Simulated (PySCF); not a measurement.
A geometry optimisation on MoCpCl2(NH3) (`[NH3]->[Mo+]1234([Cl])([Cl])<-[cH]5[cH]->1[cH]->2[cH-]->3[cH]->45`) [quartet].

Computed with PBE0-D3(BJ)/def2-SVP geometry optimisation, gas phase, def2 core potentials past Kr (PySCF 2.14.0). Start geometry: GFN2-xTB. The input is one job of a driver script: a line of settings, then coordinates in Å.

Command:
```bash
OMP_NUM_THREADS=1 python probes_run.py task.json out
```

Input:
```
{"job": {"xc": "PBE0", "basis": "def2-SVP", "d3": "d3bj", "grid": 1, "maxiter": 40, "shake": 0.03, "kind": "geom"}, "charge": 0, "multiplicity": 4}
Mo     0.243150     0.232150    -0.609040
C     -0.595010    -0.547890     1.369460
C     -0.968850     0.835590     1.328430
C      0.408880     1.580990     1.286610
C      1.374630     0.622550     1.292530
C      0.829200    -0.646620     1.383210
H     -1.246300    -1.345480     1.576760
H     -1.844260     1.281100     1.498060
H      0.397730     2.662650     1.482170
H      2.421730     0.888200     1.474240
H      1.367200    -1.576540     1.617170
Cl     1.956780     0.053580    -2.194310
Cl    -1.006020     1.713530    -2.254980
N     -0.782690    -1.280090    -2.096610
H     -0.455950    -1.021380    -3.049930
H     -1.752450    -1.254340    -2.071190
H     -0.376290    -2.198590    -1.972330
```

Output:
```
step   0  E = -1237.73208678  max force = 0.150719
step   1  E = -1237.77280809  max force = 0.030775
step   2  E = -1237.77923216  max force = 0.011599
step   3  E = -1237.78235918  max force = 0.010127
step   4  E = -1237.78289890  max force = 0.005673
step   5  E = -1237.78308586  max force = 0.003122
step   6  E = -1237.78318944  max force = 0.003685
step   7  E = -1237.78332700  max force = 0.002253
step   8  E = -1237.78343419  max force = 0.001377
step   9  E = -1237.78350660  max force = 0.001170
step  10  E = -1237.78353881  max force = 0.000981
step  11  E = -1237.78354707  max force = 0.000537
step  12  E = -1237.78355093  max force = 0.000298
optimisation converged
```

Energies in Eh; «max force» is the largest Cartesian gradient component in Eh/bohr.

Give the first gradient maximum in eV/Å.

With 1 Eh/bohr = 51.422 eV/Å, 7.750 eV/Å.

How much energy does the optimisation release, in kJ/mol?

E(step 0) − E(last step) = 0.051464 Eh, which is 135.1 kJ/mol.

Main results: final energy -1237.78355 Eh after 12 steps; dipole 6.33 D.

Where do the atoms end?

0.155 Å rms from the input after alignment:
```
atom  x, y, z in Å
Mo1    0.0457    0.2571   -0.6328
C2    -0.4184   -0.5192    1.5108
C3    -0.8181    0.8414    1.4465
C4     0.3485    1.6262    1.2071
C5     1.4609    0.7461    1.1375
C6     0.9960   -0.5829    1.3305
H7    -1.0786   -1.3689    1.6850
H8    -1.8344    1.2202    1.5390
H9     0.3787    2.7074    1.0800
H10    2.4902    1.0350    0.9291
H11    1.6115   -1.4814    1.3389
Cl12   1.7818    0.2059   -2.2535
Cl13  -1.4111    1.6076   -1.9317
N14   -0.8037   -1.3994   -1.8890
H15   -0.6126   -1.0640   -2.8366
H16   -1.8125   -1.5231   -1.8064
H17   -0.3523   -2.3088   -1.7941
```

The run took 13 min of wall time on one thread, Arm Neoverse V2 (aarch64), no GPU, on a shared host, and the process peaked at 1.2 GiB of memory.
Labels such as C1 count atoms from 1, the log's own numbers from 0.
